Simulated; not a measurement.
Results of a calculation; reference values are marked as such.
Polarisability of the einsteinium ion Es2+, [Rn] 5f11, at imaginary frequency. Level of theory: scalar-relativistic Kohn-Sham, PBE, spin-unpolarised, spherical densities, finite nucleus; Fermi nuclear charge, rms radius 5.85 fm (estimated from 0.836 A^(1/3) + 0.57 fm) (a radial shooting solver on a logarithmic mesh with Libxc functionals). Response by self-consistent Sternheimer equations with the Hartree and adiabatic LDA kernel, the relativistic mass of each level held fixed and spin-orbit coupling left out.

w (hartree),alpha1(iw) (bohr^3)
0.00266,10.63
0.0143,10.61
0.0360,10.56
0.0697,10.38
0.118,9.990
0.186,9.339
0.280,8.484
0.413,7.525
0.605,6.473
0.892,5.256
1.35,3.874
2.12,2.486
3.59,1.319
6.94,0.5167
17.5,0.1166

Static values: alpha1 = 10.63 bohr^3 (1.575 angstrom^3; uncoupled 26.39). C6 = 75.81, triple-dipole C9 = 507.2 atomic units. One-pole (London) frequency 4 C6 / (3 alpha1^2) = 0.895 hartree, against 0.700 for minus the highest occupied eigenvalue.

The calculation behind this took 0.91 s on one thread (processor not recorded).
